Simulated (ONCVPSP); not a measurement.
# PBEsol ONCV dataset for Dy (Z = 66), scalar-relativistic all-electron reference.

| Item | Value |
| --- | --- |
| Element | Dy |
| Generator | ONCVPSP 4.0.1 |
| Type | optimised norm-conserving Vanderbilt (ONCV) |
| Functional | PBEsol |
| Relativity | scalar-relativistic |
| Frozen core | [Kr] 4d10 5s2 |
| Valence charge | 18 |
| Reference configuration | 4f10 5p6 6s2 |
| Partial waves | 6s: rc 2.90 bohr, ncon 4, nbas 8, qcut 2.7 1/bohr, 2 projectors, debl 1.2 Ha; 5p: rc 2.20 bohr, ncon 3, nbas 6, qcut 7.3 1/bohr, 2 projectors, debl 3.5 Ha; d scattering state at 0.09 Ha: rc 2.45 bohr, ncon 4, nbas 8, qcut 4.2 1/bohr, 2 projectors, debl 2.8 Ha; 4f: rc 1.05 bohr, ncon 5, nbas 10, qcut 17.1 1/bohr, 3 projectors, debl 1.6 Ha |
| Local potential | polynomial inside 0.95 bohr (lpopt 3, dvloc0 -1 Ha) |
| Core correction | none |

All-electron outer shells of the reference configuration (PBEsol, scalar-relativistic, ld1.x):

| shell | level (eV) | outermost node (bohr) | outermost maximum (bohr) |
| --- | --- | --- | --- |
| 5p | -25.38 | 0.67 | 1.33 |
| 6s | -3.76 | 1.57 | 3.48 |
| 4f | -3.15 | – | 0.54 |

Question: Does this generation succeed?

Answer: No. ONCVPSP 4.0.1 stopped with "sratom123: lschfb convergence ERROR n,l,iter= 4 3 4": the all-electron bound-state solver failed for one shell.

Run time: the ONCVPSP run behind this lasted 0.08 s of wall time on one thread (processor not recorded).
